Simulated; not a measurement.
Reaction (formal exchange of groups at the Al–C bond): `[CH3][AlH][C]1(O)BC1` + ethane → `C[CH2][AlH][CH3]` + `OC1BC1`

Calculated with an electronic-structure code (gas phase, PBE0-D4/def2-TZVP geometries, no zero-point term in ΔE). CBS: MP2 limit from def2 TZ/QZ plus the TZ coupled-cluster correction, frozen cores. This one scheme is used for every species. Functionals use def2-TZVPP. One conformer a species, not always the lowest.

`[CH3][AlH][C]1(O)BC1`:

Cartesian coordinates in Å:
```
C 1.465 -0.860 -1.515
Al -0.281 -0.201 -0.954
C -1.029 -0.120 0.846
O -2.398 0.073 0.955
B -0.042 -0.148 1.926
C 0.075 1.068 0.972
H 1.943 -0.183 -2.229
H 2.148 -1.008 -0.675
H 1.352 -1.824 -2.022
H -1.419 0.288 -1.960
H -2.767 0.206 0.075
H 0.269 -0.518 3.007
H 0.842 1.179 0.184
H -0.158 2.048 1.391
```

`CC`:

Z-matrix (Å, degrees):
```
C
C 1 1.519
H 1 1.093 2 111.4
H 1 1.093 2 111.4 3 120.0
H 1 1.093 2 111.4 3 -120.0
H 2 1.093 1 111.4 3 180.0
H 2 1.093 1 111.4 3 -60.0
H 2 1.093 1 111.4 3 60.0
```

`C[CH2][AlH][CH3]`:

Cartesian coordinates in Å:
```
C 0.613 -0.955 -1.387
C -0.151 -1.351 -0.125
Al -0.610 0.091 1.123
C -0.124 1.957 0.799
H 0.052 -0.238 -1.991
H 1.570 -0.482 -1.148
H 0.831 -1.815 -2.029
H -1.086 -1.865 -0.391
H 0.412 -2.106 0.441
H -1.411 -0.279 2.454
H 0.411 2.109 -0.142
H 0.508 2.338 1.609
H -1.015 2.594 0.786
```

`OC1BC1`:

```xyz
9

O    -1.212   -0.712    0.984
C    -0.074    0.015    0.628
B    -0.143    1.153   -0.384
C     0.599   -0.129   -0.749
H    -0.945   -1.621    1.150
H     0.676    0.118    1.418
H    -0.640    2.161   -0.758
H     0.069   -0.687   -1.524
H     1.670   -0.299   -0.766
```

Q: Is it downhill or uphill in electronic energy at CCSD(T)/CBS, and by how much? (An estimate is asked.)

A: Computed: Uphill: ΔE = +35.0 kJ/mol.

Q: What do these levels give: PBE-D4, PBE0-D4, ωB97X-V, r2SCAN, HF/def2-TZVPP, MP2/def2-TZVPP, SCS-MP2/def2-TZVPP, CCSD/def2-TZVPP, MP2/def2-QZVPP, SCS-MP2/def2-QZVPP, MP2/CBS(def2), CCSD/CBS(def2)? (Estimate.)

A: Computed: PBE-D4 45.2, PBE0-D4 37.2, ωB97X-V 28.5, r2SCAN 42.1, HF/def2-TZVPP 3.2, MP2/def2-TZVPP 37.1, SCS-MP2/def2-TZVPP 30.4, CCSD/def2-TZVPP 27.0, MP2/def2-QZVPP 37.3, SCS-MP2/def2-QZVPP 30.4, MP2/CBS(def2) 37.3, CCSD/CBS(def2) 27.1 kJ/mol.

Largest T1 diagnostic among the species: 0.014.

In def2-TZVPP, CCSD(T) changes the Hartree–Fock value by +31.6 kJ/mol (the triples alone add +7.8 kJ/mol) and MP2 changes it by +33.9 kJ/mol. From PBE to PBE0 (25 % exact exchange), in def2-TZVPP and without D4, ΔE moves by −7.5 kJ/mol.

Wall-clock times of runs on species here (8 to 14 atoms): PBE-D4/def2-TZVPP single point (4 runs), 0.75 to 3.1 s each on 2 to 4 threads; PBE0-D4/def2-TZVPP single point (4 runs), 0.65 to 3 s each on 2 to 4 threads; MP2/def2-QZVPP single point (3 runs), 16 to 27 s each on 2 to 4 threads; PBE0-D4/def2-TZVP relaxation (4 runs), 2.7 s to 4.6 min each on 2 to 4 threads; PBE0-D4/def2-TZVP vibrational analysis (3 runs), 20 s to 2 min each on 2 to 4 threads; CCSD(T)/def2-QZVPP single point, 4.8 min on 2 threads. They ran on various Arm Neoverse and Intel Xeon processors (where recorded). Some hosts were shared with other jobs. The program was a development build.
